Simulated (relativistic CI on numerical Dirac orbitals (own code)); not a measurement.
**Energy levels of Pa XXIII**

Method of calculation: Dirac-Coulomb-Breit CI, separate exchange-only KLI orbitals for each configuration, QED by a radiative potential, unscaled Slater integrals (own radial code, finite nucleus).

CI space (outside the closed core [Kr] 4d10): 4f14 5s2 5p6 5d, 4f14 5s2 5p6 5f, 4f14 5s2 5p5 5d2, 4f14 5s2 5p6 6s, 4f14 5s 5p6 5d2, 4f14 5s2 5p6 5g, 4f14 5s2 5p5 5d 5f, 4f14 5s2 5p6 6p, 4f14 5s 5p6 5d 5f, 4f14 5s2 5p5 5d 5g, 4f14 5s2 5p6 6d, 4f14 5s2 5p5 5d 6s, 4f14 5s2 5p6 7s, 4f14 5s 5p6 5d 5g, 4f14 5s2 5p6 6f, 4f14 5s2 5p5 5d 6p, 4f14 5s2 5p6 7p, 4f13 5s2 5p6 5d2, 4f14 5s2 5p6 7d, 4f14 5s2 5p5 5d 6d, 4f14 5p6 5d3, 4f14 5p5 5d4, 4f14 5p5 5d3 5f, 4f14 5p6 5d 5f2, 4f14 5p6 5f3, 4f14 5p5 5d2 5f2, 4f14 5p6 5f2 6s, 4f14 5p6 5f2 5g, 4f14 5p5 5d 5f3. Double excitations out of closed p, d and f shells are left out; levels of such configurations are missing from the list, as are those of other unlisted configurations, and high levels can miss mixing partners. These lack a partner that the ground configuration has and come out too high: 4f14 5s2 5p5 5d 5g, 4f14 5s2 5p5 5d 6s, 4f14 5s2 5p5 5d 6p, 4f13 5s2 5p6 5d2, 4f14 5s2 5p5 5d 6d.

The lowest level is 4f14 5s2 5p6 5d 2D_3/2, with 100 % of that term; Hund's rules for 4f14 5s2 5p6 5d give 2D with J = 3/2, in agreement.

| No. | Configuration | Term | J | E (cm⁻¹) | % | Lifetime (s) | jj configuration (%) |
| --- | --- | --- | --- | --- | --- | --- | --- |
| 1 | 4f14 5s2 5p6 5d | 2D | 3/2 | 0 | 100 |  | 5d3/2 (100) |
| 2 | 4f14 5s2 5p6 5d | 2D | 5/2 | 81335 | 100 | 1.73e-04 | 5d5/2 (100) |
| 3 | 5p5 5d2(3F) | 4D° | 3/2 | 759538 | 47 | 1.40e-09 | 5p3/2^3 5d3/2^2 (96) |
| 4 | 5p5 5d2(3F) | 4D° | 1/2 | 759951 | 87 | 6.09e-10 | 5p3/2^3 5d3/2^2 (87) |
| 5 | 5p5 5d2(3F) | 4F° | 5/2 | 775608 | 37 | 6.07e-10 | 5p3/2^3 5d3/2^2 (93) |
| 6 | 5p5 5d2(3F) | 4G° | 7/2 | 785064 | 34 | 7.64e-09 | 5p3/2^3 5d3/2^2 (97) |
| 7 | 5p5 5d2(3P) | 4P° | 3/2 | 817321 | 30 | 1.68e-09 | 5p3/2^3 5d3/2^2 (91) |
| 8 | 5p5 5d2(3F) | 4D° | 5/2 | 828700 | 46 | 2.13e-08 | 5p3/2^3 5d3/2 5d5/2 (97) |
| 9 | 5p5 5d2(3F) | 4G° | 9/2 | 843573 | 71 | 2.37e-04 | 5p3/2^3 5d3/2 5d5/2 (99) |
| 10 | 5p5 5d2(3P) | 4D° | 7/2 | 844497 | 45 | 4.94e-10 | 5p3/2^3 5d3/2 5d5/2 (92) |
| 11 | 5p5 5d2(3F) | 4D° | 3/2 | 855232 | 39 | 1.73e-10 | 5p3/2^3 5d3/2 5d5/2 (91) |
| 12 | 5p5 5d2(3P) | 4P° | 5/2 | 856853 | 39 | 6.71e-10 | 5p3/2^3 5d3/2 5d5/2 (96) |
| 13 | 5p5 5d2(1G) | 2H° | 11/2 | 861851 | 54 | 1.19e-02 | 5p3/2^3 5d3/2 5d5/2 (92) |
| 14 | 5p5 5d2(3F) | 2G° | 7/2 | 868577 | 45 | 7.64e-08 | 5p3/2^3 5d3/2 5d5/2 (99) |
| 15 | 5p5 5d2(3P) | 4P° | 1/2 | 877457 | 34 | 7.99e-09 | 5p3/2^3 5d3/2 5d5/2 (98) |
| 16 | 5p5 5d2(1D) | 2F° | 7/2 | 888050 | 37 | 9.44e-08 | 5p3/2^3 5d3/2 5d5/2 (95) |
| 17 | 5p5 5d2(3P) | 2D° | 5/2 | 891407 | 41 | 2.09e-10 | 5p3/2^3 5d3/2 5d5/2 (95) |
| 18 | 5p5 5d2(3P) | 2D° | 3/2 | 897186 | 32 | 5.28e-09 | 5p3/2^3 5d3/2 5d5/2 (95) |
| 19 | 5p5 5d2(1G) | 2G° | 9/2 | 900699 | 56 | 6.62e-04 | 5p3/2^3 5d3/2 5d5/2 (92) |
| 20 | 5p5 5d2(3F) | 4G° | 11/2 | 927463 | 54 | 1.19e-04 | 5p3/2^3 5d5/2^2 (92) |
| 21 | 5p5 5d2(1G) | 2F° | 5/2 | 929577 | 59 | 6.92e-12 | 5p3/2^3 5d3/2 5d5/2 (63) |
| 22 | 5p5 5d2(1D) | 2D° | 5/2 | 938153 | 53 | 5.87e-09 | 5p3/2^3 5d5/2^2 (97) |
| 23 | 5p5 5d2(1D) | 2F° | 7/2 | 942652 | 46 | 6.18e-11 | 5p3/2^3 5d5/2^2 (87) |
| 24 | 5p5 5d2(1G) | 2G° | 9/2 | 951189 | 50 | 6.85e-05 | 5p3/2^3 5d5/2^2 (91) |
| 25 | 5p5 5d2(3P) | 2D° | 3/2 | 956326 | 37 | 2.23e-12 | 5p3/2^3 5d3/2 5d5/2 (87) |
| 26 | 5p5 5d2(1D) | 2P° | 1/2 | 963075 | 63 | 2.46e-11 | 5p3/2^3 5d5/2^2 (91) |
| 27 | 5p5 5d2(3F) | 2F° | 7/2 | 997948 | 39 | 3.07e-11 | 5p3/2^3 5d5/2^2 (81) |
| 28 | 5p5 5d2(3P) | 2P° | 1/2 | 999300 | 61 | 1.64e-12 | 5p3/2^3 5d3/2 5d5/2 (78) |
| 29 | 5p5 5d2(1S) | 2P° | 3/2 | 1013623 | 62 | 1.85e-09 | 5p3/2^3 5d5/2^2 (98) |
| 30 | 4f14 5s2 5p6 6s | 2S | 1/2 | 1020540 | 99 | 2.51e-08 | 6s (99) |
| 31 | 5p5 5d2(3P) | 2P° | 3/2 | 1060293 | 44 | 1.88e-12 | 5p3/2^3 5d5/2^2 (86) |
| 32 | 5p5 5d2(3F) | 2D° | 5/2 | 1066672 | 46 | 1.26e-12 | 5p3/2^3 5d5/2^2 (76) |
| 33 | 4f14 5s2 5p6 5f | 2F° | 5/2 | 1104091 | 67 | 9.78e-13 | 5f5/2 (67) |
| 34 | 4f14 5s2 5p6 5f | 2F° | 7/2 | 1104116 | 71 | 1.59e-12 | 5f7/2 (71) |
| 35 | 4f14 5s2 5p6 6p | 2P° | 1/2 | 1250842 | 98 | 2.50e-12 | 6p1/2 (98) |
| 36 | 5p5 5d2(3F) | 2F° | 5/2 | 1274816 | 44 | 1.04e-12 | 5p1/2 5p3/2^4 5d3/2^2 (87) |
| 37 | 5p5 5d2(3F) | 4G° | 7/2 | 1325263 | 47 | 5.95e-10 | 5p1/2 5p3/2^4 5d3/2 5d5/2 (99) |
| 38 | 5p5 5d2(3P) | 2D° | 5/2 | 1331682 | 30 | 1.98e-11 | 5p1/2 5p3/2^4 5d3/2 5d5/2 (97) |
| 39 | 5p5 5d2(3P) | 4D° | 3/2 | 1337843 | 39 | 1.90e-11 | 5p1/2 5p3/2^4 5d3/2 5d5/2 (98) |
| 40 | 5p5 5d2(3P) | 4P° | 1/2 | 1342233 | 40 | 6.06e-11 | 5p1/2 5p3/2^4 5d3/2 5d5/2 (98) |
| 41 | 5p5 5d2(1G) | 2H° | 9/2 | 1350343 | 45 | 4.89e-07 | 5p1/2 5p3/2^4 5d3/2 5d5/2 (96) |
| 42 | 5p5 5d2(3P) | 2P° | 1/2 | 1351233 | 54 | 6.92e-13 | 5p1/2 5p3/2^4 5d3/2^2 (89) |
| 43 | 5p5 5d2(3F) | 2D° | 3/2 | 1382594 | 65 | 3.78e-13 | 5p1/2 5p3/2^4 5d3/2^2 (90) |
| 44 | 5p5 5d2(3F) | 4D° | 7/2 | 1409019 | 46 | 5.64e-12 | 5p1/2 5p3/2^4 5d5/2^2 (91) |
| 45 | 5p5 5d2(1D) | 2P° | 3/2 | 1429318 | 32 | 7.53e-12 | 5p1/2 5p3/2^4 5d5/2^2 (92) |
| 46 | 5p5 5d2(3F) | 2G° | 9/2 | 1429685 | 43 | 4.61e-07 | 5p1/2 5p3/2^4 5d5/2^2 (96) |
| 47 | 5p5 5d2(3F) | 2D° | 5/2 | 1435037 | 51 | 4.95e-13 | 5p1/2 5p3/2^4 5d3/2 5d5/2 (90) |
| 48 | 4f14 5s2 5p6 6p | 2P° | 3/2 | 1436430 | 96 | 2.03e-12 | 6p3/2 (96) |
| 49 | 5p5 5d2(3P) | 2D° | 5/2 | 1440125 | 37 | 2.81e-11 | 5p1/2 5p3/2^4 5d5/2^2 (97) |
| 50 | 5p5 5d2(1G) | 2F° | 7/2 | 1445791 | 62 | 5.63e-13 | 5p1/2 5p3/2^4 5d3/2 5d5/2 (86) |
| 51 | 5p5 5d2(3P) | 2P° | 3/2 | 1446483 | 56 | 6.51e-13 | 5p1/2 5p3/2^4 5d3/2 5d5/2 (90) |
| 52 | 5p5 5d2(1S) | 2P° | 1/2 | 1481857 | 83 | 3.39e-11 | 5p1/2 5p3/2^4 5d5/2^2 (96) |
| 53 | 5s 5d2(3F) | 4F | 3/2 | 1734973 | 48 | 2.12e-11 | 5s 5d3/2^2 (53) |
| 54 | 5s 5d2(3F) | 4F | 5/2 | 1758232 | 35 | 1.25e-11 | 5s 5d3/2^2 (41) |
| 55 | 4f14 5s2 5p5 5d 5f | 4G | 5/2 | 1767045 | 89 | 3.59e-11 | 5p3/2^3 5d3/2 5f5/2 (91) |
| 56 | 4f14 5s2 5p5 5d 6s | 4P° | 1/2 | 1776617 | 87 | 1.02e-11 | 5p3/2^3 5d3/2 6s (99) |
| 57 | 5s 5d2(3P) | 4P | 1/2 | 1779029 | 39 | 2.54e-11 | 5s 5d3/2^2 (42) |
| 58 | 4f14 5s2 5p5 5d 5f | 4G | 7/2 | 1791279 | 61 | 2.39e-11 | 5p3/2^3 5d3/2 5f5/2 (72) |
| 59 | 4f14 5s2 5p5 5d 6s | 4P° | 3/2 | 1797052 | 67 | 1.30e-11 | 5p3/2^3 5d3/2 6s (92) |
| 60 | 4f14 5s2 5p6 6d | 2D | 3/2 | 1803285 | 97 | 4.35e-12 | 6d3/2 (97) |
| 61 | 4f14 5s2 5p5 5d 5f | 2I | 11/2 | 1805787 | 41 | 3.42e-11 | 5p3/2^3 5d3/2 5f5/2 (99) |
| 62 | 4f14 5s2 5p5 5d 6s | 2P° | 1/2 | 1806615 | 70 | 1.55e-12 | 5p3/2^3 5d3/2 6s (94) |
| 63 | 5s 5d2(3F) | 4F | 7/2 | 1809787 | 36 | 6.76e-12 | 5p3/2^3 5d3/2 5f7/2 (40) |
| 64 | 4f14 5s2 5p5 5d 6s | 4F° | 7/2 | 1814194 | 49 | 1.08e-09 | 5p3/2^3 5d3/2 6s (99) |
| 65 | 4f14 5s2 5p5 5d 6s | 4F° | 5/2 | 1814734 | 37 | 7.73e-12 | 5p3/2^3 5d3/2 6s (99) |
| 66 | 4f14 5s2 5p5 5d 5f | 4H | 9/2 | 1815179 | 33 | 3.59e-11 | 5p3/2^3 5d3/2 5f5/2 (75) |
| 67 | 4f14 5s2 5p5 5d 5f | 4D | 3/2 | 1816422 | 28 | 3.31e-12 | 5p3/2^3 5d3/2 5f5/2 (59) |
| 68 | 4f14 5s2 5p5 5d 5f | 4D | 1/2 | 1817292 | 73 | 2.58e-12 | 5p3/2^3 5d3/2 5f5/2 (85) |
| 69 | 4f14 5s2 5p5 5d 5f | 4F | 5/2 | 1818691 | 24 | 3.51e-12 | 5p3/2^3 5d3/2 5f5/2 (39) |
| 70 | 4f14 5s2 5p5 5d 5f | 4F | 7/2 | 1824604 | 26 | 3.78e-12 | 5p3/2^3 5d3/2 5f7/2 (57) |

Energies count from the lowest computed level; ° marks odd parity; lifetimes are radiative, by E1, M1, E2, M2, E3 decay to levels of this space only. Percentages are summed over parent terms; the parents shown are those of the largest component, closed shells are left out there. Filled j subshells are mostly left out of the jj labels.

The mean weight of the leading LS term, summed over parents, in these 70 levels is 53 %, and that of the leading jj configuration (from the same eigenvectors) 87 %, so jj coupling describes them better and the LS labels are nominal.

At this charge energies of transitions that change n are usually good to better than 1 %, and those within a shell (Δn = 0) to a few per cent.

LS names give the leading component of a level, which can be under half, so a name can repeat, a term be missing and a line seem to break the LS rules.

Cost: the calculation behind this needed 21 s of wall time on one thread of Intel Xeon Platinum 8259CL (Skylake/Cascade Lake). The host was shared with other jobs, which can slow a run.
